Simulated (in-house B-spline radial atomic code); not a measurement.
Binding energies in Bk⁷⁺

NIST's tabulated ground configuration is [Rn] 5f4; each binding energy is the energy of the ion with one electron taken from that subshell, relaxed, less that of the parent. Method: Dirac-Hartree-Fock, average of configuration, Fermi nucleus of rms radius 5.81532 fm. Calculated with a B-spline radial code for spherical atoms. Energies include first-order Breit, QED and recoil terms.

```tsv
subshell	X-ray name	binding energy (eV)	-ε (eV)	relaxation (eV)
1s	K	131666	132661.7	107.0
2s	L1	25385.6	25575.3	62.7
2p1/2	L2	24489.3	24686.2	69.0
2p3/2	L3	19553.8	19685.2	61.8
3s	M1	6675.2	6737.1	34.5
3p1/2	M2	6268.7	6331.7	36.3
3p3/2	M3	5106.2	5152.4	32.3
3d3/2	M4	4476.1	4522.3	36.2
3d5/2	M5	4250.5	4292.3	35.0
4p1/2	N2	1688.6	1710.4	15.4
4p3/2	N3	1374.6	1390.8	13.3
4d3/2	N4	1079.5	1094.8	13.7
4d5/2	N5	1022.8	1036.8	13.1
5s	O1	522.7	529.6	5.2
5p1/2	O2	444.8	451.2	5.0
5p3/2	O3	365.8	370.4	4.1
5d3/2	O4	247.4	251.1	3.6
5d5/2	O5	235.2	238.6	3.3
6s	P1	158.8	160.0	0.8
6p1/2	P2	130.2	131.3	0.8
6p3/2	P3	112.5	113.1	0.5
5f	-	109	110.8	2.0
```

Relaxation = -ε minus the binding energy without Breit, QED and recoil terms.

Emission lines follow as differences of binding energies, with λ = 12398.42 eV·Å / E:

```
 line          holes  energy (eV)  wavelength (Å)
 K-L3     1s → 2p3/2     112112.6         0.11059
 K-L2     1s → 2p1/2     107177.1         0.11568
 K-M3     1s → 3p3/2     126560.2        0.097965
L3-M5  2p3/2 → 3d5/2      15303.3         0.81018
L2-M4  2p1/2 → 3d3/2      20013.2         0.61951
L1-M3     2s → 3p3/2      20279.4         0.61138
L3-M1     2p3/2 → 3s      12878.6         0.96271
L2-N4  2p1/2 → 4d3/2      23409.8         0.52963
```

**Question.** What screening constant σ does Moseley's law, E = (3/4)·13.6057 eV·(Z - σ)², need for K-L3?

**Answer.** σ = -7.82.

Moseley's non-relativistic formula needs a falling, then negative, screening constant for heavy elements, because relativity binds the 1s electron more strongly than the formula allows.

**Question.** What does it cost to remove two 2p3/2 electrons?

**Answer.** 39447 eV, which is 339.8 eV more than the two single binding energies together.

**Question.** What does it cost to remove both a 3d5/2 and a 5f electron?

**Answer.** 4384.1 eV, which is 24.54 eV more than the two single binding energies together.

**Question.** What does it cost to remove both a 3s and a 3d5/2 electron?

**Answer.** 11031 eV, which is 105.6 eV more than the two single binding energies together.

Cost: 39 timed runs behind this took 1.2 to 1.6 s of wall time each (median 1.3 s), on one thread (processor not recorded).
